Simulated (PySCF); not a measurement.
Order these species by their calculated properties.

Each SMILES stands for a single optimised conformer of the isolated species, non-relativistic unless stated. Electronic properties by PySCF.

Dipoles, sizes and rotational constants follow the conformer. The torsions of the flexible species, by atom-mapped SMILES:
- `[SiH3:1][O:2][SiH:3]([O:4][SiH3:5])[CH:6]1[CH2:7][CH2:8]1`: Si1–O2–Si3–O4 11°, O2–Si3–O4–Si5 -34°, O2–Si3–C6–C7 83°
- `[CH2:1]=[C:2]([CH3:3])[SiH:4]([O:5][SiH3:6])[O:7][SiH3:8]`: C1–C2–Si4–O5 -9°, C2–Si4–O5–Si6 -93°, C2–Si4–O7–Si8 130°
- `[SiH3:1][S:2][C:3]1=[CH:4][CH2:5][c:6]2[cH:7][cH:8][cH:9][cH:10][c:11]21`: Si1–S2–C3–C4 1°
- `[CH3:1][Si:2]([CH3:3])([CH3:4])[P:5]([F:6])[F:7]`: C1–Si2–P5–F6 -70°

The conformers of `C[SiH2]O[Si@@H]1CC[SiH2]O1` aren't listed.

(1) Rank by lowest singlet excitation, lowest first (TDDFT B3LYP/def2-SVPD at PBE0-D3(BJ)/def2-SVP geometries).
A. `C[SiH2]O[Si@@H]1CC[SiH2]O1`
B. `C=C(C)[SiH](O[SiH3])O[SiH3]`
C. `[SiH3]O[SiH](O[SiH3])C1CC1`
D. `CCB(C)C`

(2) Rank by HOMO–LUMO gap, lowest first (B3LYP/def2-SVPD at PBE0-D3(BJ)/def2-SVP geometries).
A. `CCB(C)C`
B. `C1C[SiH2]O[Si@@H]1O[SiH2]C`
C. `[SiH3]O[SiH](O[SiH3])C1CC1`
D. `C=C(C)[SiH](O[SiH3])O[SiH3]`

(3) By how much do the two ends of that ranking differ?

(4) Rank by static isotropic polarisability, lowest first (B3LYP/def2-SVPD at PBE0-D3(BJ)/def2-SVP geometries).
A. `[SiH3]O[SiH](O[SiH3])C1CC1`
B. `C[SiH2]O[Si@H]1O[SiH2]CC1`
C. `C=C(C)[SiH](O[SiH3])O[SiH3]`
D. `CCB(C)C`

(5) Rank by lowest triplet excitation (Tamm–Dancoff), lowest first (TDA B3LYP/def2-SVPD at PBE0-D3(BJ)/def2-SVP geometries).
A. `C[SiH2]O[Si@@H]1CC[SiH2]O1`
B. `CCB(C)C`
C. `C=C(C)[SiH](O[SiH3])O[SiH3]`
D. `[SiH3]O[SiH](O[SiH3])C1CC1`

(6) Rank by smallest rotational constant, highest first (PBE0-D3(BJ)/def2-SVP).
A. `C=C(C)[SiH](O[SiH3])O[SiH3]`
B. `C1CC1[SiH](O[SiH3])O[SiH3]`
C. `C[Si](C)(C)P(F)F`
D. `[SiH3]SC1=CCC2=CC=CC=C21`

(7) By how much do the two ends of that ranking differ?

Answers

(1) D (5.99 eV), B (6.15 eV), C (6.70 eV), A (7.02 eV).

(2) D (6.79 eV), A (7.40 eV), C (7.54 eV), B (7.89 eV).

(3) By 1.10 eV, between `C[SiH2]O[Si@@H]1CC[SiH2]O1` and `C=C(C)[SiH](O[SiH3])O[SiH3]`.

(4) D (65.8 au), B (113.1 au), A (115.6 au), C (120.2 au).

(5) C (4.21 eV), B (5.52 eV), D (6.55 eV), A (6.86 eV).

(6) C (1.166 GHz), B (0.652 GHz), A (0.591 GHz), D (0.404 GHz).

(7) By 0.762 GHz, between `C[Si](C)(C)P(F)F` and `[SiH3]SC1=CCc2ccccc21`.

Wall-clock times: PBE0-D3(BJ)/def2-SVP geometry optimisation (4 runs, 16 to 21 atoms), 92 s to 14 min each; TDDFT B3LYP/def2-SVPD (4 runs, 16 to 20 atoms), 29 s to 17 min each. They ran on one thread of various AMD EPYC and Arm Neoverse processors. This isn't a like-for-like benchmark. The hosts were shared with other jobs.
